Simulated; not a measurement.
The numbers below are computed, except where a source is named.
All-electron atom: Ts40+ in [Kr] 4d10 4f14 5s2 5p(1/2: 2, 3/2: 3) 5d10 (not the ground configuration). Level of theory: Dirac Kohn-Sham, BLYP, spin-unpolarised, spherical densities, finite nucleus; Fermi nuclear charge, rms radius 6.13 fm (estimated from 0.836 A^(1/3) + 0.57 fm) (a radial shooting solver on a logarithmic mesh with Libxc functionals).

Normalised radial functions P(r) = r R(r) (large component), r in bohr:

r            5d3/2
0.0007237   0.0002
0.0008225   0.0003
0.0009424   0.0004
0.001071    0.0005
0.001217    0.0006
0.001384    0.0008
0.001585    0.0011
0.001802    0.0014
0.002048    0.0018
0.002346    0.0024
0.002666    0.0031
0.00303     0.0041
0.003444    0.0054
0.003946    0.0072
0.004485    0.0095
0.005097    0.0126
0.005793    0.0166
0.006637    0.0223
0.007543    0.0295
0.008573    0.0389
0.009744    0.0513
0.01116     0.0684
0.01269     0.0895
0.01442     0.1164
0.01652     0.1528
0.01878     0.1957
0.02134     0.2482
0.02426     0.3109
0.02779     0.3887
0.03158     0.4710
0.0359      0.5586
0.0408      0.6457
0.04674     0.7275
0.05312     0.7813
0.06038     0.7968
0.06917     0.7527
0.07862     0.6383
0.08936     0.4440
0.1016      0.1724
0.1164     -0.1792
0.1322     -0.5284
0.1503     -0.8368
0.1708     -1.0370
0.1957     -1.0613
0.2224     -0.8661
0.2528     -0.4628
0.2873      0.0946
0.3292      0.7445
0.3741      1.2821
0.4252      1.6352
0.4872      1.7382
0.5537      1.5860
0.6293      1.2653
0.7153      0.8818
0.8195      0.5137
0.9314      0.2635
1.059       0.1143
1.203       0.0412
1.378       0.0110
1.567       0.0024

5d3/2: eigenvalue -1558.7 eV, 2 radial nodes at r = 0.109, 0.282 bohr, <r> = 0.483 bohr, 90 % of the charge inside 0.684 bohr.

Cost: the calculation behind this took 0.18 s on one thread (processor not recorded).
